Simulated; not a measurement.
```yaml
crystal:
  periodic: [false, false, false]
  atoms:
    - {symbol: B, position_ang: [0.110040, 0.227820, 0.423870]}
    - {symbol: C, position_ang: [1.678217, 0.042559, 0.375110]}
    - {symbol: C, position_ang: [2.536178, 0.940066, 1.273789]}
    - {symbol: H, position_ang: [1.905477, 0.289636, -0.687717]}
    - {symbol: H, position_ang: [1.978043, -1.014856, 0.482604]}
    - {symbol: H, position_ang: [3.611154, 0.840309, 1.052806]}
    - {symbol: H, position_ang: [2.275394, 2.004574, 1.159805]}
    - {symbol: H, position_ang: [2.401169, 0.685119, 2.337655]}
    - {symbol: C, position_ang: [-0.512640, 1.662675, 0.657991]}
    - {symbol: C, position_ang: [-0.828104, 1.805500, 2.161493]}
    - {symbol: H, position_ang: [-1.453645, 1.780863, 0.091037]}
    - {symbol: H, position_ang: [0.160976, 2.482936, 0.352228]}
    - {symbol: H, position_ang: [-1.303657, 2.773918, 2.386996]}
    - {symbol: H, position_ang: [-1.515683, 1.015753, 2.507950]}
    - {symbol: H, position_ang: [0.083363, 1.738609, 2.777849]}
    - {symbol: C, position_ang: [-0.870216, -1.010679, 0.261024]}
    - {symbol: C, position_ang: [-1.071037, -1.505349, -1.197564]}
    - {symbol: C, position_ang: [0.176430, -2.171726, -1.779070]}
    - {symbol: C, position_ang: [-1.564522, -0.384421, -2.114695]}
    - {symbol: H, position_ang: [-1.868430, -0.751044, 0.660995]}
    - {symbol: H, position_ang: [-0.498896, -1.865945, 0.857577]}
    - {symbol: H, position_ang: [-1.863598, -2.277785, -1.164555]}
    - {symbol: H, position_ang: [0.998472, -1.450136, -1.916440]}
    - {symbol: H, position_ang: [-0.041074, -2.611705, -2.766194]}
    - {symbol: H, position_ang: [0.546465, -2.978000, -1.125078]}
    - {symbol: H, position_ang: [-0.798611, 0.403229, -2.231673]}
    - {symbol: H, position_ang: [-2.473185, 0.095171, -1.716147]}
    - {symbol: H, position_ang: [-1.798060, -0.767082, -3.121655]}
basis:
  gaussian: {orbitals: def2-SVP, point_charges: [{charge: 1.00, position_ang: [7.741, 0.823, 0.182]}]}
total_charge: 1
magnetization: {spin_polarized: true, initial_magnetization: 1}
hamiltonian: {xc: {name: B3LYP}}
```

```sh
$ dft run in.yaml --threads 4 --pin off --events-out ev --progress --plain --max-ram 6963MiB
```

Output, abridged:

```
Functional definition: B3LYP
2520 factors; their error is unknown
mean field evaluation 1: about -9240.6664 eV, gradient 7.0e1 eV
mean field evaluation 2: about -9226.7828 eV, gradient 8.5e1 eV
mean field evaluation 4: about -9265.2603 eV, gradient 8.1e0 eV
mean field evaluation 8: about -9265.6617 eV, gradient 3.9e-1 eV
mean field evaluation 16: about -9265.6099 eV, gradient 2.9e-2 eV
mean field evaluation 32: about -9265.6100 eV, gradient 9.6e-6 eV
mean field -9265.60995197 eV, -340.5048852788 hartree, gradient 9.6e-6 eV, S^2 0.752574; 7 other end points of the search recorded, 0 dependent functions left out
reference -9265.61030702 eV, -340.5048983267 hartree; 36, 35 occupied and 185, 186 virtual orbitals, 2520 factors
Total energy: -9265.61030702 eV, -340.5048983267 hartree
```

It took 17 s on 4 threads of AMD EPYC 7B13 on a shared host, peak host memory 1.2 GiB.

B3LYP takes the VWN-RPA correlation.
